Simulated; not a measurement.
A set of 12 reactions (ligand exchange), with CCSD(T)/CBS values in kJ/mol:

```tsv
reaction	ΔE
`[F][Ge]1([SiH3])[BH][CH2]1` + `[SiH3][NH][GeH3]` → `[SiH3][N]([SiH3])[GeH3]` + `[F][GeH]1[BH][CH2]1`	-34.8
`[SiH3]C([SiH3])(Cl)Cl` + `O[SiH](F)F` → `F[SiH](F)O[SiH3]` + `[SiH3]C(Cl)Cl`	-104.6
`[OH][Ge]([OH])([SiH3])[GeH3]` + `[OH][GeH2][OH]` → `[OH][GeH2][O][SiH3]` + `[OH][GeH]([OH])[GeH3]`	-87.9
`C[NH][ZnH]` + HBr → `[ZnH][Br]` + CH₃NH₂	-148.0
`C=C[SiH2]O[SiH](F)F` + H–F → `F[SiH](F)F` + `C=C[SiH2]O`	-11.4
`[AlH2]/[CH]=C1/C[SiH2]1` + `C=C[SiH2]S` → `C=C[SiH2][S][AlH2]` + `C=C1C[SiH2]1`	-114.5
`O[SiH2]C[SiH](O)F` + `C[SiH2]N` → `C[SiH2]N[SiH2]O` + `C[SiH](O)F`	-54.6
`B/C(C)=C(/B)Cl` + `BO` → `BOB` + `B/C(C)=C/Cl`	-100.8
`F[SiH2]O[SiH2][SiH3]` + NH₃ → `N[SiH2]F` + `O[SiH2][SiH3]`	61.1
`BOB` + `Cl[SiH]1N[SiH2]1` → `BN1[SiH2][SiH]1Cl` + `BO`	-7.0
`OBCCCl` + `[OH][SnH3]` → `OB[O][SnH3]` + `CCCl`	-150.9
`N[SiH2]S[SiH](N)F` + `OCO` → `N[SiH2]OCO` + `N[SiH](F)S`	-27.4
```

Isolated molecules relaxed with PBE0-D4/def2-TZVP; ΔE leaves out vibrations. CCSD(T)/CBS is the MP2 limit (def2-TZVPP, def2-QZVPP) plus CCSD(T) − MP2 in def2-TZVPP, frozen cores. This one scheme is used for every species. Double bonds are as drawn, so ΔE can hold a change between cis and trans. Functionals use def2-TZVPP. B3LYP here is the variant with VWN-RPA as its local correlation; programs differ in this. def2 core potentials past Kr. For Br, Ge, Sn outer-core shells are correlated without core-valence functions, which leaves a few kJ/mol of doubt a bond. Scalar relativity is left out up to krypton. Each species was taken in one conformer, which may not be the lowest. Close contacts that the SMILES don't draw, and that count in the energies: Cl···B 2.23 Å in `B/C(C)=C(/B)Cl`.

Task: Give the mean, mean absolute and largest difference (level minus CCSD(T)/CBS, kJ/mol) for: PBE0-D4, B3LYP-D4, ωB97X-V, B2PLYP, r2SCAN, PBE0, HF/def2-TZVPP, CCSD/def2-TZVPP, CCSD(T)/def2-TZVPP, HF/def2-QZVPP, SCS-MP2/def2-QZVPP, HF/CBS(def2), MP2/CBS(def2), CCSD/CBS(def2). (Best estimate.)

Result: the program gave:
```json
{"level": "PBE0-D4", "mean": "4.8", "mean absolute": "7.3", "largest": "17.4"}
{"level": "B3LYP-D4", "mean": "0.8", "mean absolute": "2.6", "largest": "-4.7"}
{"level": "ωB97X-V", "mean": "0.0", "mean absolute": "2.0", "largest": "-4.2"}
{"level": "B2PLYP", "mean": "-2.6", "mean absolute": "4.5", "largest": "-8.8"}
{"level": "r2SCAN", "mean": "1.2", "mean absolute": "4.5", "largest": "14.2"}
{"level": "PBE0", "mean": "2.8", "mean absolute": "6.9", "largest": "14.9"}
{"level": "HF/def2-TZVPP", "mean": "-15.0", "mean absolute": "19.0", "largest": "-37.6"}
{"level": "CCSD/def2-TZVPP", "mean": "-2.4", "mean absolute": "3.6", "largest": "-7.7"}
{"level": "CCSD(T)/def2-TZVPP", "mean": "-0.3", "mean absolute": "2.0", "largest": "7.2"}
{"level": "HF/def2-QZVPP", "mean": "-15.7", "mean absolute": "20.3", "largest": "-40.0"}
{"level": "SCS-MP2/def2-QZVPP", "mean": "-3.5", "mean absolute": "4.9", "largest": "-11.8"}
{"level": "HF/CBS(def2)", "mean": "-15.8", "mean absolute": "20.4", "largest": "-40.4"}
{"level": "MP2/CBS(def2)", "mean": "-0.4", "mean absolute": "2.1", "largest": "-4.9"}
{"level": "CCSD/CBS(def2)", "mean": "-2.2", "mean absolute": "2.9", "largest": "-6.5"}
```

The largest T1 diagnostic in the set is 0.015, for `C[NH][ZnH]` (customary mark 0.02).

CCSD(T)/CBS is a level of theory with its own doubt, and the functionals carry their triple-zeta basis error, so these figures describe this set and don't rank the functionals.

Wall times of runs on species here (2 to 14 atoms): PBE0-D4/def2-TZVPP single point (46 runs), 0.15 to 7 s each on 2 to 4 threads, plus one NVIDIA H100 GPU for 5 of the runs; B3LYP-D4/def2-TZVPP single point (46 runs), 0.25 to 10 s each on 2 to 4 threads, plus one NVIDIA H100 GPU for 5 of the runs; CCSD(T)/def2-QZVPP single point (7 runs), 0.75 s to 1.9 min each on 2 to 4 threads, plus one NVIDIA H100 GPU for one of the runs; MP2/def2-QZVPP single point (37 runs), 3.4 to 43 s each on 2 to 4 threads, plus one NVIDIA H100 GPU for 6 of the runs; CCSD(T)/def2-TZVPP single point (44 runs), 0.25 s to 15 min each on 2 to 4 threads, plus one NVIDIA H100 GPU for 7 of the runs; PBE0-D4/def2-TZVP vibrational analysis (28 runs), 1.2 s to 4 min each on 2 to 4 threads. They ran on various AMD EPYC, Arm Neoverse and Intel Xeon processors (where recorded). Some hosts and some GPUs were shared, and the program was a development build.
